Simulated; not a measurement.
`C[O][W](=[O])([F])=[S]` + `C[O][Ga]([OH])[SH]` → `C[O][Ga]([SH])[O]C` + `[O]=[W]([OH])([F])=[S]`  (substitution at a C–O bond)

Calculated with an electronic-structure code (gas phase, PBE0-D4/def2-TZVP geometries, no zero-point term in ΔE). CCSD(T)/CBS adds triple-zeta CCSD(T) − MP2 to the extrapolated MP2 energy (def2 sets, frozen cores). Functionals use def2-TZVPP. def2 core potentials past Kr. For Ga, W outer-core shells are correlated without core-valence functions, which leaves a few kJ/mol of doubt a bond. Scalar relativity is left out up to krypton. One conformer a species, not always the lowest.

Problem. Is it downhill or uphill in electronic energy at CCSD(T)/CBS, and by how much? (Best estimate.)

Solution. The calculation gave: Uphill: ΔE = +5.3 kcal/mol.

Problem. What do these levels give: r2SCAN-D4, ωB97X-V, MP2/def2-TZVPP, SCS-MP2/def2-TZVPP, CCSD(T)/def2-TZVPP, HF/def2-QZVPP? (An estimate is asked.)

Solution. The calculation gave: r2SCAN-D4 4.9, ωB97X-V 4.7, MP2/def2-TZVPP 6.2, SCS-MP2/def2-TZVPP 5.8, CCSD(T)/def2-TZVPP 5.4, HF/def2-QZVPP 5.2 kcal/mol.

Largest T1 diagnostic among the species: 0.023, so the coupled-cluster value is less sure than usual.

Wall-clock times of runs on species here: PBE0-D4/def2-TZVP vibrational analysis (2 runs), 86 s to 3.5 min each. They ran on 4 threads of Arm Neoverse V1. Shared hosts; development build.
